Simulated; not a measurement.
Cu(acac)(C2Me2) (C₉H₁₃CuO₂). Total charge 0; triplet. Geometry PBE-D4/def2-SVP, that of the neutral singlet; atoms count from 1.

```xyz
25

Cu    0.7169   -0.3168    0.2644
O     0.1360    0.2013   -1.5205
C    -1.0324    0.6817   -1.7276
C    -1.3563    1.0368   -3.1685
C    -2.0328    0.8991   -0.7480
C    -1.9280    0.6264    0.6385
C    -3.1250    0.9405    1.5192
O    -0.9072    0.1386    1.2374
H    -2.1625    0.3816   -3.5592
H    -1.7183    2.0816   -3.2528
H    -0.4542    0.9069   -3.7937
H    -2.9864    1.3211   -1.0991
H    -3.3293    2.0313    1.5263
H    -2.9224    0.6055    2.5527
H    -4.0410    0.4419    1.1419
C     2.1050   -1.0367    1.4506
C     2.0245   -1.2293    2.9070
C     2.5500   -1.0174    0.2628
C     3.4424   -1.1830   -0.8951
H     1.1536   -1.8596    3.1788
H     2.9441   -1.7117    3.3000
H     1.8892   -0.2594    3.4281
H     4.4450   -1.5429   -0.5816
H     3.5677   -0.2270   -1.4427
H     3.0213   -1.9105   -1.6190
```

At PBE0-D4/def2-SVP a singlet of charge 0 lies 3.19 eV below the triplet at the same geometry.

**Question.** Estimate the Mulliken populations from the PBE0/def2-SVP orbitals of the program.

**Answer.** 
| atom | charge (e) | spin (α − β) | d electrons |
| --- | --- | --- | --- |
| Cu1 | 0.38 | 0.01 | 9.59 |
| O2 | -0.38 | 0.34 | – |
| C3 | 0.01 | 0.34 | – |
| C4 | -0.05 | -0.05 | – |
| C5 | 0.04 | 0.67 | – |
| C6 | 0.01 | 0.34 | – |
| C7 | -0.05 | -0.05 | – |
| O8 | -0.38 | 0.34 | – |
| H9 | 0.05 | 0.02 | – |
| H10 | 0.04 | 0.02 | – |
| H11 | 0.05 | 0.00 | – |
| H12 | 0.04 | -0.03 | – |
| H13 | 0.05 | 0.02 | – |
| H14 | 0.05 | 0.00 | – |
| H15 | 0.04 | 0.02 | – |
| C16 | -0.18 | 0.00 | – |
| C17 | 0.01 | 0.00 | – |
| C18 | -0.18 | 0.00 | – |
| C19 | 0.01 | 0.00 | – |
| H20 | 0.08 | 0.00 | – |
| H21 | 0.07 | 0.00 | – |
| H22 | 0.08 | 0.00 | – |
| H23 | 0.07 | 0.00 | – |
| H24 | 0.08 | 0.00 | – |
| H25 | 0.08 | 0.00 | – |
Mulliken values depend strongly on the basis.

**Question.** Where does the spin sit?

**Answer.** Summed by element: Cu 0.01, O 0.68, C 1.26, H 0.04, of 2 unpaired in all. Largest on single atoms: C5 0.67, C6 0.34, C3 0.34.

**Question.** And the Mayer bond orders between heavy atoms (over 0.3)?

**Answer.** Cu1–O2 0.45 (1.95 Å); Cu1–O8 0.45 (1.95 Å); Cu1–C16 0.60 (1.96 Å); Cu1–C18 0.60 (1.96 Å); O2–C3 1.46 (1.28 Å); C3–C4 1.05 (1.52 Å); C3–C5 1.14 (1.42 Å); C5–C6 1.14 (1.42 Å); C6–C7 1.05 (1.52 Å); C6–O8 1.46 (1.28 Å); C16–C17 1.11 (1.47 Å); C16–C18 2.18 (1.27 Å); C18–C19 1.11 (1.47 Å).
